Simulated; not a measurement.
Input file:

```yaml
crystal:
  periodic: [false, false, false]
  atoms:
    - { symbol: C, position_ang: [-1.400428, -1.448239, 0.02547] }
    - { symbol: C, position_ang: [0.037577, -1.491692, 0.57313] }
    - { symbol: Si, position_ang: [0.808621, 0.18933, 0.924764] }
    - { symbol: F, position_ang: [-0.21919, 1.02848, 1.933834] }
    - { symbol: C, position_ang: [1.045836, 1.287516, -0.599333] }
    - { symbol: "N", position_ang: [-0.248194, 1.568086, -1.242027] }
    - { symbol: H, position_ang: [-2.08689, -1.003034, 0.764212] }
    - { symbol: H, position_ang: [-1.456402, -0.83309, -0.885539] }
    - { symbol: H, position_ang: [-1.771891, -2.459831, -0.207394] }
    - { symbol: H, position_ang: [0.709611, -2.007731, -0.139456] }
    - { symbol: H, position_ang: [0.083778, -2.083765, 1.505548] }
    - { symbol: H, position_ang: [2.112011, 0.047676, 1.64985] }
    - { symbol: H, position_ang: [1.637094, 2.184646, -0.309947] }
    - { symbol: H, position_ang: [1.682129, 0.722774, -1.306724] }
    - { symbol: H, position_ang: [-0.116251, 2.183151, -2.047942] }
    - { symbol: H, position_ang: [-0.840311, 2.093125, -0.594246] }
basis:
  gaussian: { orbitals: cc-pVDZ }
hamiltonian:
  xc: b3lyp
neb:
  order_check: false
  images: 5
  f_tol: 0.05
  max_iterations: 40
  final_atoms:
    - { symbol: C, position_ang: [-1.34314852, -1.41243903, -0.09082433] }
    - { symbol: C, position_ang: [0.00881019, -1.43259503, 0.64255742] }
    - { symbol: Si, position_ang: [0.87467766, 0.22930845, 0.86994477] }
    - { symbol: F, position_ang: [-0.09348338, 1.16264942, 1.85826519] }
    - { symbol: C, position_ang: [1.08333964, 1.27702189, -0.7032891] }
    - { symbol: "N", position_ang: [-0.15119863, 1.9446169, -1.17619671] }
    - { symbol: H, position_ang: [-2.06122304, -0.74045424, 0.40691018] }
    - { symbol: H, position_ang: [-1.2369751, -1.07310628, -1.13503648] }
    - { symbol: H, position_ang: [-1.79893712, -2.41574995, -0.12405869] }
    - { symbol: H, position_ang: [0.72027752, -2.10102, 0.12079305] }
    - { symbol: H, position_ang: [-0.11353008, -1.86637371, 1.6521138] }
    - { symbol: H, position_ang: [2.16681036, 0.02343203, 1.60173427] }
    - { symbol: H, position_ang: [1.84542923, 2.05408366, -0.51009554] }
    - { symbol: H, position_ang: [1.49839611, 0.66690754, -1.52566925] }
    - { symbol: H, position_ang: [-0.58808034, 2.42308706, -0.38330593] }
    - { symbol: H, position_ang: [-0.83406448, 1.23803327, -1.45964266] }
  initial_path:
    images:
      - { positions_ang: [[-1.400428, -1.448239, 0.02547], [0.037577, -1.491692, 0.57313], [0.808621, 0.18933, 0.924764], [-0.21919, 1.02848, 1.933834], [1.045836, 1.287516, -0.599333], [-0.248194, 1.568086, -1.242027], [-2.08689, -1.003034, 0.764212], [-1.456402, -0.83309, -0.885539], [-1.771891, -2.459831, -0.207394], [0.709611, -2.007731, -0.139456], [0.083778, -2.083765, 1.505548], [2.112011, 0.047676, 1.64985], [1.637094, 2.184646, -0.309947], [1.682129, 0.722774, -1.306724], [-0.116251, 2.183151, -2.047942], [-0.840311, 2.093125, -0.594246]] }
      - { positions_ang: [[-1.38300312, -1.46114586, 0.02168653], [0.03697847, -1.48629387, 0.55192129], [0.79084387, 0.18400685, 0.94240953], [-0.17837525, 0.97859615, 1.97987773], [1.02687377, 1.30926765, -0.55616296], [-0.26434029, 1.6506578, -1.16501651], [-2.07290367, -1.0002328, 0.75964474], [-1.45345102, -0.83896235, -0.89946672], [-1.76146951, -2.45522895, -0.18924543], [0.69766224, -1.98366298, -0.17087031], [0.08029089, -2.10036925, 1.47256458], [2.11946003, 0.01337038, 1.64583445], [1.59112425, 2.21143166, -0.24995809], [1.63660433, 0.77678354, -1.27862602], [-0.26868151, 1.86099568, -1.95145046], [-0.62051348, 2.31818835, -0.86894236]] }
      - { positions_ang: [[-1.36557824, -1.47405272, 0.01790306], [0.03637995, -1.48089575, 0.53071258], [0.77306673, 0.1786837, 0.96005505], [-0.1375605, 0.92871229, 2.02592145], [1.00791154, 1.33101929, -0.51299292], [-0.28048658, 1.73322961, -1.08800601], [-2.05891734, -0.9974316, 0.75507748], [-1.45050003, -0.8448347, -0.91339444], [-1.75104802, -2.45062689, -0.17109686], [0.68571348, -1.95959496, -0.20228461], [0.07680378, -2.11697349, 1.43958116], [2.12690905, -0.02093524, 1.6418189], [1.54515451, 2.23821731, -0.18996918], [1.59107966, 0.83079309, -1.25052804], [-0.42111203, 1.53884037, -1.85495892], [-0.40071596, 2.54325169, -1.14363872]] }
      - { positions_ang: [[-1.34815336, -1.48695958, 0.0141196], [0.03578142, -1.47549762, 0.50950386], [0.7552896, 0.17336055, 0.97770058], [-0.09674575, 0.87882844, 2.07196518], [0.98894931, 1.35277094, -0.46982288], [-0.29663286, 1.81580141, -1.01099552], [-2.04493101, -0.9946304, 0.75051022], [-1.44754905, -0.85070704, -0.92732215], [-1.74062654, -2.44602484, -0.15294829], [0.67376473, -1.93552694, -0.23369892], [0.07331667, -2.13357774, 1.40659775], [2.13435808, -0.05524087, 1.63780336], [1.49918476, 2.26500297, -0.12998027], [1.54555499, 0.88480263, -1.22243006], [-0.57354254, 1.21668505, -1.75846737], [-0.18091844, 2.76831504, -1.41833508]] }
      - { positions_ang: [[-1.34648508, -1.46211939, -0.02086171], [0.02679101, -1.46119676, 0.55385505], [0.79508562, 0.19200985, 0.94178198], [-0.0956583, 0.97343543, 2.00073185], [1.02041275, 1.32752126, -0.54764495], [-0.24815479, 1.85873991, -1.06606258], [-2.05036168, -0.90990501, 0.63597688], [-1.37735773, -0.92484012, -0.99656026], [-1.7600634, -2.43593321, -0.14331842], [0.68926899, -1.99069129, -0.11553493], [0.01103442, -2.04450973, 1.48843643], [2.1451755, -0.02901657, 1.62578033], [1.61459959, 2.19469653, -0.25668536], [1.52983536, 0.81217094, -1.32350979], [-0.57838847, 1.61881905, -1.30008023], [-0.39863379, 2.25822112, -1.43210427]] }
      - { positions_ang: [[-1.3448168, -1.43727921, -0.05584302], [0.0178006, -1.44689589, 0.59820623], [0.83488164, 0.21065915, 0.90586337], [-0.09457084, 1.06804243, 1.92949852], [1.0518762, 1.30227158, -0.62546702], [-0.19967671, 1.90167841, -1.12112965], [-2.05579236, -0.82517963, 0.52144353], [-1.30716642, -0.9989732, -1.06579837], [-1.77950026, -2.42584158, -0.13368855], [0.70477325, -2.04585564, 0.00262906], [-0.05124783, -1.95544172, 1.57027511], [2.15599293, -0.00279227, 1.6137573], [1.73001441, 2.1243901, -0.38339045], [1.51411573, 0.73953924, -1.42458952], [-0.58323441, 2.02095305, -0.84169308], [-0.61634913, 1.74812719, -1.44587347]] }
      - { positions_ang: [[-1.34314852, -1.41243903, -0.09082433], [0.00881019, -1.43259503, 0.64255742], [0.87467766, 0.22930845, 0.86994477], [-0.09348338, 1.16264942, 1.85826519], [1.08333964, 1.27702189, -0.7032891], [-0.15119863, 1.9446169, -1.17619671], [-2.06122304, -0.74045424, 0.40691018], [-1.2369751, -1.07310628, -1.13503648], [-1.79893712, -2.41574995, -0.12405869], [0.72027752, -2.10102, 0.12079305], [-0.11353008, -1.86637371, 1.6521138], [2.16681036, 0.02343203, 1.60173427], [1.84542923, 2.05408366, -0.51009554], [1.49839611, 0.66690754, -1.52566925], [-0.58808034, 2.42308706, -0.38330593], [-0.83406448, 1.23803327, -1.45964266]] }
```

Launched with:

```bash
$ dft run input.yaml --threads 2 --pin off --max-ram 3072MiB --backend cpu --events-out ev --progress --plain --runs-dir out
```

Hardware: 2 threads of Arm Neoverse N1, on a shared host.

Q: Roughly how long does this run take, and how much memory?

A: 13 min, with a peak of 0.41 GiB, for 16 band iterations.
